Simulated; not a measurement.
Q: Species: Db2+. Configuration: [Rn] 5f14 6d1 7s1 7d1 (not the ground configuration). Method: Dirac Kohn-Sham, exchange-only LDA, spin-unpolarised, spherical densities, finite nucleus; open shells are shared between the two j in proportion to 2j + 1; Fermi nuclear charge, rms radius 5.96 fm (estimated from 0.836 A^(1/3) + 0.57 fm); computed with a radial shooting solver on a logarithmic mesh with Libxc functionals. Some entries of the table are withheld. Estimate them.

| orbital | occ. | eigenvalue (eV) | r(max) (bohr) |
|---|---|---|---|
| 1s1/2 | 2 | -160981.5 | 0.006225 |
| 2s1/2 | 2 | -31735.96 | 0.03913 |
| 2p1/2 | 2 | -30824.64 | (1) |
| 2p3/2 | 4 | -23261.37 | (2) |
| 3s1/2 | 2 | -8353.015 | 0.1116 |
| 3p1/2 | 2 | -7917.281 | 0.1022 |
| 3p3/2 | 4 | -6116.043 | 0.1233 |
| 3d3/2 | 4 | -5429.266 | 0.09368 |
| 3d5/2 | 6 | -5097.455 | 0.09903 |
| 4s1/2 | 2 | -2304.274 | 0.2472 |
| 4p1/2 | 2 | -2096.532 | (3) |
| 4p3/2 | 4 | -1596.792 | (4) |
| 4d3/2 | 4 | -1269.882 | 0.2672 |
| 4d5/2 | 6 | -1184.027 | 0.2778 |
| 4f5/2 | 6 | -753.0487 | 0.2294 |
| 4f7/2 | 8 | -728.5245 | 0.2339 |
| 5s1/2 | 2 | -569.0143 | 0.4974 |
| 5p1/2 | 2 | (5) | 0.5046 |
| 5p3/2 | 4 | (6) | 0.5815 |
| 5d3/2 | 4 | -213.7121 | (7) |
| 5d5/2 | 6 | -193.9285 | (8) |
| 6s1/2 | 2 | -105.2973 | 1.024 |
| 6p1/2 | 2 | -76.8466 | 1.095 |
| 6p3/2 | 4 | -53.7010 | 1.305 |
| 5f5/2 | 6 | -46.8644 | 0.7165 |
| 5f7/2 | 8 | -43.5138 | 0.7317 |
| 7s1/2 | 1 | -23.3894 | 2.412 |
| 6d3/2 | 0.4 | -23.2462 | 1.672 |
| 6d5/2 | 0.6 | -21.5799 | 1.765 |
| 7p1/2 | 0 | -17.1408 | 2.784 |
| 7p3/2 | 0 | -13.9593 | 3.330 |
| 7d3/2 | 0.4 | -7.8315 | 4.916 |
| 7d5/2 | 0.6 | -7.5663 | 5.107 |
| 6f5/2 | 0 | -6.0015 | 4.573 |
| 6f7/2 | 0 | -5.9652 | 4.625 |

A: 
(1) 2p1/2 r(max) (bohr): 0.02655
(2) 2p3/2 r(max) (bohr): 0.03735
(3) 4p1/2 r(max) (bohr): 0.2417
(4) 4p3/2 r(max) (bohr): 0.2811
(5) 5p1/2 eigenvalue (eV): -479.8879
(6) 5p3/2 eigenvalue (eV): -343.9847
(7) 5d3/2 r(max) (bohr): 0.6088
(8) 5d5/2 r(max) (bohr): 0.6321

Cost: the calculation behind this took 0.33 s on one thread (processor not recorded).
